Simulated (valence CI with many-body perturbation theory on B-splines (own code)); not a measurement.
Ts LXVII: calculated level list

Method: valence CI with perturbative core correlation (CI+MBPT): five valence electrons over a frozen Dirac-Fock core [Kr] 4d10, a basis of 7 s, 7 p, 7 d, 7 f, 4 g, 2 h functions for each j, with the one-electron correlation potential Σ1, the two-electron term Σ2, the three-electron term Σ3, Breit, model QED; selected CI, second order for the rest, scaled by the run's own slope (own B-spline code, finite nucleus).

The last digits are not significant, and no measured levels were compared; by estimate large intervals hold to a few tenths of a per cent, small ones and those within an open d or f shell to about a per cent. Among the levels kept, up to 980 cm⁻¹ of a level comes from second order outside the variational space, and about a tenth of that is noise between levels of different J, which matters for small intervals. Only levels of the ground parity were solved; by the run's estimate the other parity begins above the list, which can be wrong where configurations are misplaced. The start configuration was taken from a lighter ion of the sequence.

Levels 136 to 180 of 191, with energies above the lowest level, (4f5/2^5) J=5/2. "Leading %" is the weight of the configuration and term that name the level; weights of strongly mixed levels are sums over their largest components and can fall short. In the jj column 3d3/2^4 stands for four electrons in 3d with j = 3/2. Lifetimes count E1, E2, E3, M1 and M2 decay at the calculated energies, and are blank where another channel may lead or the interval is too uncertain; long ones can be off by a factor of two.

| No. | Configuration | Term | J | E (eV) | Leading % | Leading jj | Lifetime | g |
| --- | --- | --- | --- | --- | --- | --- | --- | --- |
| 136 | 4f5 | 4F° | 3/2 | 195.92 | 46 | 4f5/2^2 4f7/2^3 (98 %) | 424 ns | 0.931 |
| 137 | 4f5 | 2I° | 11/2 | 196.31 | 49 | 4f5/2^2 4f7/2^3 (99 %) | 443 ns | 1.061 |
| 138 | 4f5 | 4G° | 5/2 | 198.63 | 26 | 4f5/2^2 4f7/2^3 (96 %) | 501 ns | 0.995 |
| 139 | 4f5 | 2K° | 13/2 | 198.81 | 54 | 4f5/2^2 4f7/2^3 (96 %) | 814 ns | 0.994 |
| 140 | 4f5 | 2P° | 1/2 | 200.72 | 49 | 4f5/2^2 4f7/2^3 (90 %) | 499 ns | 0.377 |
| 141 | 4f5 | 2G° | 7/2 | 201.30 | 50 | 4f5/2^2 4f7/2^3 (91 %) | 742 ns | 1.027 |
| 142 | 4f5 | 2K° | 15/2 | 202.71 | 76 | 4f5/2^2 4f7/2^3 (97 %) | 1.03 μs | 1.050 |
| 143 | 4f5 | 2H° | 9/2 | 202.86 | 44 | 4f5/2^2 4f7/2^3 (93 %) | 700 ns | 1.024 |
| 144 | 4f5 | 2F° | 5/2 | 202.91 | 73 | 4f5/2^2 4f7/2^3 (86 %) | 802 ns | 0.926 |
| 145 | 4f5 | 4G° | 7/2 | 203.89 | 48 | 4f5/2^2 4f7/2^3 (98 %) | 360 ns | 1.037 |
| 146 | 4f5 | 2D° | 3/2 | 206.98 | 50 | 4f5/2^2 4f7/2^3 (80 %) | 623 ns | 1.106 |
| 147 | 4f5 | 2G° | 9/2 | 213.07 | 64 | 4f5/2^2 4f7/2^3 (95 %) | 977 ns | 1.066 |
| 148 | 4f5 | 2H° | 11/2 | 214.57 | 71 | 4f5/2^2 4f7/2^3 (93 %) | 955 ns | 1.083 |
| 149 | 4f5 | 2P° | 3/2 | 214.69 | 62 | 4f5/2^2 4f7/2^3 (95 %) | 968 ns | 1.137 |
| 150 | 4f5 | 6H° | 15/2 | 215.23 | 32 | 4f5/2 4f7/2^4 (96 %) | 202 ns | 1.105 |
| 151 | 4f5 | 4I° | 13/2 | 215.97 | 42 | 4f5/2 4f7/2^4 (98 %) | 177 ns | 1.095 |
| 152 | 4f5 | 4K° | 17/2 | 219.54 | 46 | 4f5/2 4f7/2^4 (100 %) | 307 ns | 1.096 |
| 153 | 4f5 | 4G° | 7/2 | 220.52 | 29 | 4f5/2 4f7/2^4 (98 %) | 172 ns | 1.028 |
| 154 | 4f5 | 2N° | 21/2 | 220.89 | 50 | 4f5/2 4f7/2^4 (99 %) | 354 ns | 1.052 |
| 155 | 4f5 | 2M° | 19/2 | 220.97 | 41 | 4f5/2 4f7/2^4 (100 %) | 363 ns | 1.072 |
| 156 | 4f5 | 4G° | 11/2 | 221.15 | 36 | 4f5/2 4f7/2^4 (96 %) | 251 ns | 1.190 |
| 157 | 4f5 | 2H° | 9/2 | 221.75 | 22 | 4f5/2 4f7/2^4 (97 %) | 174 ns | 1.079 |
| 158 | 4f5 | 4D° | 1/2 | 224.11 | 53 | 4f5/2 4f7/2^4 (95 %) | 179 ns | 0.548 |
| 159 | 4f5 | 4D° | 5/2 | 225.15 | 37 | 4f5/2 4f7/2^4 (96 %) | 208 ns | 1.247 |
| 160 | 4f5 | 2I° | 13/2 | 226.15 | 41 | 4f5/2 4f7/2^4 (99 %) | 315 ns | 1.078 |
| 161 | 4f5 | 2F° | 7/2 | 226.78 | 58 | 4f5/2^2 4f7/2^3 (62 %) | 499 ns | 1.106 |
| 162 | 4f5 | 4G° | 11/2 | 227.03 | 33 | 4f5/2 4f7/2^4 (95 %) | 217 ns | 1.075 |
| 163 | 4f5 | 2D° | 5/2 | 227.94 | 61 | 4f5/2^2 4f7/2^3 (86 %) | 859 ns | 1.071 |
| 164 | 4f5 | 2H° | 9/2 | 228.48 | 26 | 4f5/2 4f7/2^4 (95 %) | 218 ns | 1.028 |
| 165 | 4f5 | 2K° | 15/2 | 228.75 | 50 | 4f5/2 4f7/2^4 (98 %) | 347 ns | 1.040 |
| 166 | 4f5 | 4F° | 3/2 | 229.92 | 26 | 4f5/2 4f7/2^4 (96 %) | 212 ns | 1.193 |
| 167 | 4f5 | 2H° | 9/2 | 230.83 | 40 | 4f5/2 4f7/2^4 (96 %) | 315 ns | 0.997 |
| 168 | 4f5 | 2F° | 5/2 | 230.84 | 43 | 4f5/2 4f7/2^4 (94 %) | 287 ns | 0.970 |
| 169 | 4f5 | 2F° | 7/2 | 231.45 | 64 | 4f5/2 4f7/2^4 (67 %) | 402 ns | 1.095 |
| 170 | 4f5 | 2D° | 3/2 | 232.07 | 36 | 4f5/2 4f7/2^4 (97 %) | 315 ns | 1.130 |
| 171 | 4f5 | 2F° | 5/2 | 232.96 | 24 | 4f5/2 4f7/2^4 (95 %) | 180 ns | 1.123 |
| 172 | 4f5 | 2H° | 11/2 | 234.52 | 52 | 4f5/2 4f7/2^4 (98 %) | 333 ns | 1.056 |
| 173 | 4f5 | 2I° | 13/2 | 235.18 | 33 | 4f5/2 4f7/2^4 (98 %) | 302 ns | 1.061 |
| 174 | 4f5 | 2F° | 7/2 | 236.78 | 21 | 4f5/2 4f7/2^4 (94 %) | 213 ns | 1.128 |
| 175 | 4f5 | 4D° | 7/2 | 241.30 | 27 | 4f5/2 4f7/2^4 (95 %) | 221 ns | 1.110 |
| 176 | 4f5 | 2L° | 17/2 | 241.38 | 54 | 4f5/2 4f7/2^4 (98 %) | 304 ns | 1.043 |
| 177 | 4f5 | 2H° | 11/2 | 241.55 | 53 | 4f5/2 4f7/2^4 (96 %) | 302 ns | 1.051 |
| 178 | 4f5 | 2I° | 13/2 | 242.99 | 46 | 4f5/2 4f7/2^4 (98 %) | 307 ns | 1.048 |
| 179 | 4f5 | 4F° | 9/2 | 243.94 | 27 | 4f5/2 4f7/2^4 (98 %) | 271 ns | 1.137 |
| 180 | 4f5 | 2K° | 15/2 | 244.82 | 49 | 4f5/2 4f7/2^4 (98 %) | 327 ns | 1.058 |

Where two levels of one J and parity lie close, their mixing, g and order are uncertain.

Run time: the calculation behind this took 4.1 min of wall time on one thread of Intel Xeon at 2.3 GHz. The host was shared with other jobs.
